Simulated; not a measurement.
The numbers below are computed, except where a source is named.
All-electron atom: Cm XCIV in [He] 2s1.

Code: a radial shooting solver on a logarithmic mesh with Libxc functionals. Model: non-relativistic Kohn-Sham, LB94 model potential, spin-polarised, spherical densities, point nucleus; open shells are filled with parallel spins first (spin-orbit coupling, left out, can overturn this in heavy ions); relativity is left out, which matters for an element this heavy.

Energy parts (hartree):
part                   energy
kinetic            10266.1693
electron-nucleus  -20633.7966
Hartree              166.3954
(The LB94 potential has no energy functional, so no total or exchange-correlation energy is given.)

Orbitals (lengths in bohr, moments of r in powers of bohr; <r^-3> diverges for s and p1/2; r(max) is where P^2 peaks):
orbital,occ.,eigenvalue (hartree),<r^-3>,<1/r>,r(max),<r>
1s up,1,-4520.460,-,95.67,0.01045,0.01569
1s down,1,-4520.024,-,95.63,0.01045,0.01570
2s down,0,-1114.323,-,23.72,0.05506,0.06321
2s up,1,-1113.263,-,23.64,0.05517,0.06333
2p down,0,-1109.640,35540,23.68,0.04220,0.05283
2p up,0,-1107.309,35410,23.63,0.04229,0.05296
3s up,0,-493.2732,-,10.50,0.1382,0.1428
3s down,0,-493.2495,-,10.49,0.1382,0.1428

The highest occupied level is 2s up at -30293 eV. The configuration is held as typed, so some empty levels lie below it. The density falls to 0.001 e/bohr^3 at r = 0.23 bohr. For comparison, the ionisation energy in NIST's Atomic Spectra Database is 36493 eV (theoretical). In exact Kohn-Sham theory the highest level is minus the ionisation energy, but local and semilocal functionals leave it too shallow, through self-interaction and a potential that decays too fast; potentials with the right tail come closer. Summed over all electrons, <r^2> = 0.005336 bohr^2, which gives a Langevin (diamagnetic) susceptibility term of -0.00423 x 10^-6 cm^3/mol.

The calculation behind this took 0.07 s of wall time on one thread (processor not recorded).
